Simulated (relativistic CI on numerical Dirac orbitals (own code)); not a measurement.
# One change at a time: Og¹⁰⁸⁺

Base calculation: Dirac-Coulomb-Breit CI, KLI orbitals optimised for each configuration, a model potential for QED, unscaled Slater integrals.

CI space (outside the closed core 1s2): 2s²2p⁶, 2s²2p⁵3s, 2s²2p⁵3p, 2s²2p⁵3d, 2s2p⁶3s, 2s²2p⁵4s, 2s²2p⁴3s², 2s²2p⁵4p, 2s²2p⁵4d, 2s²2p⁵4f, 2s2p⁶3p, 2s²2p⁴3s3p, 2s2p⁶3d, 2s²2p⁵5s, 2s²2p⁴3s3d, 2s²2p⁵5p, 2s²2p⁴3p², 2s²2p⁵5d, 2s²2p⁵5f, 2s²2p⁵5g, 2s²2p⁴3p3d, 2s²2p⁴3d², 2s2p⁵3s², 2s2p⁶4s, 2s2p⁵3s3p, 2s2p⁶4p, 2s2p⁶4d, 2s2p⁵3s3d, 2s2p⁶4f, 2s2p⁵3p², 2s2p⁵3p3d, 2s2p⁶5s, 2s2p⁶5p, 2s2p⁶5d, 2s2p⁶5f, 2s2p⁶5g. Levels of other configurations are missing.

Variants: (1) P86 correlation estimate; (2) QED terms removed. Shifts of the energy above 2s²2p⁶ ¹S0, in eV, for the lowest level and the first level of each name with at least 55 % of one term (blank where a level changes its place among those of its configuration and J or its character, or is not in the variant):

| Level | Base | Δ(1) | Δ(2) |
| --- | --- | --- | --- |
| 2s²2p⁶ ¹S0 | 0.0 | 0.0 | 0.0 |
| 2s²2p⁵3s ³P°2 | 19678.4 | +1.1 | -3.4 |
| 2s²2p⁵3s ¹P°1 | 19697.9 | +1.1 | -3.5 |
| 2s²2p⁵3p ³D3 | 24193.3 | +1.1 | +20.7 |
| 2s²2p⁵3p ¹P1 | 24196.5 | +1.1 | +20.7 |
| 2s²2p⁵3p ³P2 | 24222.1 | +1.1 | +20.6 |
| 2s²2p⁵3p ¹S0 | 24339.0 | +1.1 | +20.8 |
| 2s²2p⁵3d ³P°0 | 24486.2 | +1.1 | +29.5 |
| 2s²2p⁵3d ³P°1 | 24498.5 | +1.1 | +29.4 |
| 2s²2p⁵3d ³F°4 | 25213.0 | +1.1 | +28.2 |
| 2s²2p⁵3d ³D°3 | 25247.5 | +1.1 | +28.2 |
| 2s²2p⁵3d ¹P°1 | 25291.6 | +1.1 | +28.1 |
| 2s²2p⁵4s ³P°2 | 30978.9 | +1.5 | +15.2 |
| 2s²2p⁵4s ¹P°1 | 30985.1 | +1.5 | +15.1 |

At this charge energies of transitions that change n are usually good to better than 1 %, and those within a shell (Δn = 0) to a few per cent.

Ionisation energy from the two ground configurations alone: base 43631.2 eV; QED terms removed 43661.4 eV.

LS names give the leading component of a level, which can be under half, so a name can repeat, a term be missing and a line seem to break the LS rules.

Cost: 3 timed runs behind this took 1.5 to 5.7 s of wall time each, on one thread (processor not recorded).
